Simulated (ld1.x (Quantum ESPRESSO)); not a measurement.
**Debugging a pseudopotential input (uranium, ld1.x (Quantum ESPRESSO) 7.5)**

Command:

```bash
ld1.x < U.in > U.out
```

Input:

```
&input
   title='U', zed=92., rel=1, dft='PZ', iswitch=3,
   config='[Rn] 5f3 6d1 7s1 7p0',
   nld=4, rlderiv=3.70, eminld=-6.0, emaxld=5.0, deld=0.02
 /
 &inputp
   pseudotype=3, zval=4.0, lpaw=.true., tm=.true., lloc=-2, rcloc=2.50,
   nlcc=.true., new_core_ps=.true., rcore=1.55,
   which_augfun='BESSEL', rmatch_augfun=1.25,
   file_pseudopw='U.UPF', file_wfcaegen='ae.wfc', file_wfcncgen='nc.wfc', file_beta='beta', file_chi='chi', file_wfcusgen='us.wfc'
 /
8
6S  1  0   2.00   0.00  1.85  2.15  0.0
7S  2  0   1.00   0.00  1.85  2.15  0.0
6P  2  1   6.00   0.00  2.50  3.40  0.0
7P  3  1   0.00   0.00  2.50  3.40  0.0
6D  3  2   1.00   0.00  2.20  2.45  0.0
6D  3  2   0.00   1.65  2.20  2.45  0.0
5F  4  3   3.00   0.00  1.30  1.70  0.0
5F  4  3   0.00   3.00  1.30  1.70  0.0
 &test
   configts(1)='5f3 6s2 6p6 6d1 7s1 7p0'
 /
```

This is an input that runs to its end, with one change: valence charge typed as zval=4.0. The unchanged file is no sound one. The ghost test of this file was not conclusive. Its overlap operator is not positive definite.

Question: How does the run end?

Answer: The program refuses the input: "ld1_readin: supplied (  4.00) and calculated ( 14.00) valence charge do not match".

```
Program LD1 v.7.5

 %%%%%%%%%%%%%%%%%%%%%%%%%%%%%%%%%%%%%%%%%%%%%%%%%%%%%%%%%%%%%%%%%%%%%%%%%%%%%%
     Error in routine ld1_readin (1):
     supplied (  4.00) and calculated ( 14.00) valence charge do not match
 %%%%%%%%%%%%%%%%%%%%%%%%%%%%%%%%%%%%%%%%%%%%%%%%%%%%%%%%%%%%%%%%%%%%%%%%%%%%%%

     stopping ...
```
